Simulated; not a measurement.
Consider the isomerisation: `C[SiH](S)O[SiH3]` → `CO[SiH]([SiH3])S`.

Isolated molecules relaxed with PBE0-D4/def2-TZVP; ΔE leaves out vibrations. CBS: MP2 limit from def2 TZ/QZ plus the TZ coupled-cluster correction, frozen cores. DFT in def2-TZVPP. B3LYP here is the variant with VWN-RPA as its local correlation; programs differ in this. One conformer a species, not always the lowest.

```tsv
level	ΔE (eV)	difference from CCSD(T)/CBS
PBE-D4	1.86	-0.32
r2SCAN-D4	2.11	-0.07
PBE0-D4	1.98	-0.20
B3LYP-D4	2.09	-0.09
ωB97X-V	2.08	-0.10
ωB97M-V	2.19	0.01
B2PLYP	2.16	-0.02
PBE	1.85	-0.33
r2SCAN	2.11	-0.07
PBE0	1.97	-0.21
B3LYP	2.07	-0.11
HF/def2-TZVPP	2.29	0.11
MP2/def2-TZVPP	2.29	0.11
SCS-MP2/def2-TZVPP	2.25	0.07
CCSD/def2-TZVPP	2.18	0.00
CCSD(T)/def2-TZVPP	2.15	-0.03
HF/def2-QZVPP	2.32	0.14
MP2/def2-QZVPP	2.31	0.13
SCS-MP2/def2-QZVPP	2.28	0.10
HF/CBS(def2)	2.32	0.14
MP2/CBS(def2)	2.32	0.14
CCSD/CBS(def2)	2.21	0.03
CCSD(T)/CBS	2.18	0
```

Largest T1 diagnostic among the species: 0.012.

From PBE to PBE0 (25 % exact exchange), in def2-TZVPP and without D4, ΔE moves by +0.12 eV.

CCSD(T)/CBS has its own doubt, a few kJ/mol and more with outer-core shells, so smaller differences from it don't rank the levels.

Wall times of runs on species here (13 atoms): PBE-D4/def2-TZVPP single point (2 runs), 4.2 to 14 s each; B3LYP-D4/def2-TZVPP single point (2 runs), 10 to 20 s each; MP2/def2-QZVPP single point (2 runs), 42 to 96 s each; PBE0-D4/def2-TZVP vibrational analysis, 10 min. They ran on 4 threads of Arm Neoverse V1 (where recorded). Some hosts were shared with other jobs. The program was a development build.
